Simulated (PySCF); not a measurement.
## Vertical excitation energies

Species: C4H11NSi.
Atom-mapped SMILES: `[CH2:1]=[N:2][SiH2:3][CH2:4][CH2:5][CH3:6]` (hydrogens: H7, H8 on C1; H9, H10 on Si3; H11, H12 on C4; H13, H14 on C5; H15, H16, H17 on C6)

Geometry (PBE0-D3(BJ)/def2-SVP, Å), atoms numbered from 1 in this order:
```xyz
17
C4H11NSi angstrom
C      3.569   -0.251    0.292
N      2.539   -0.572    0.945
Si     1.003    0.288    0.891
C     -0.301   -0.924    0.280
C     -1.754   -0.534    0.559
C     -2.180    0.774   -0.092
H      4.495   -0.854    0.366
H      3.637    0.628   -0.387
H      0.687    0.722    2.286
H      1.107    1.509    0.018
H     -0.143   -1.079   -0.803
H     -0.061   -1.888    0.760
H     -2.418   -1.345    0.213
H     -1.909   -0.468    1.649
H     -1.595    1.629    0.284
H     -3.241    0.993    0.104
H     -2.042    0.740   -1.185
```

Method: TDDFT CAM-B3LYP/def2-SVPD, vertical, gas phase, core orbitals frozen in the response (PySCF).

```
state  E (eV)  λ (nm)  ν̃ (cm⁻¹)       f     main configurations (H = HOMO, L = LUMO)
   S1    4.09   302.9      33010  0.0004                                    H→L (98%)
   S2    6.73   184.2      54300  0.0071                                  H→L+2 (90%)
   S3    7.21   172.1      58120   0.158                                  H-1→L (93%)
   S4    7.34   168.9      59210   0.028        H→L+1 (42%), H→L+3 (28%), H→L+6 (13%)
   S5    7.57   163.8      61070   0.056                     H→L+4 (59%), H→L+1 (12%)
   S6    7.70   161.0      62110   0.137                                  H-2→L (84%)
   S7    7.92   156.5      63910   0.024        H→L+3 (32%), H→L+4 (25%), H→L+1 (15%)
   S8    7.97   155.5      64290   0.027                 H-1→L+1 (56%), H-1→L+2 (15%)
   S9    8.15   152.1      65730  0.0043  H-1→L+2 (48%), H-1→L+1 (18%), H-1→L+3 (16%)
  S10    8.29   149.5      66890   0.083        H→L+7 (31%), H→L+6 (29%), H→L+8 (22%)
```

Triplets (Tamm–Dancoff): T1 3.47 eV, H→L (96%); T2 4.96 eV, H-5→L (32%), H-1→L (27%), H-2→L (16%); T3 6.51 eV, H→L+2 (82%); T4 7.11 eV, H→L+1 (50%), H→L+6 (22%), H→L+2 (9%).

The lowest singlet comes at 303 nm (395 kJ/mol) in the ultraviolet; it is dark (f under 0.0005); its leading configuration is HOMO→LUMO (98%). The strongest level in the table is S3 at 7.21 eV (172 nm, f = 0.158). Löwdin shares by element: HOMO nitrogen 58%, carbon 16% or more, silicon 9%, hydrogen 6% or more; LUMO carbon 41% or more, nitrogen 34%, hydrogen 15% or more. Of the 10 states listed, 7 reach f = 0.01 and 1 stays under 0.0005. Orbital energies (eV): HOMO-3 -10.87, HOMO-2 -10.46, HOMO-1 -9.60, HOMO -8.44, LUMO 0.35, LUMO+1 1.40, LUMO+2 1.46. The listed states span 4.20 eV, and the widest gap between neighbours is 2.64 eV (S1 to S2). All these states lie below the vertical ionisation energy of 9.25 eV (ΔSCF). The window holds the lowest 10 singlets.

On Arm Neoverse N1, one thread, no GPU, shared host, this took 3.4 min of wall time.

One conformer stands for the species.
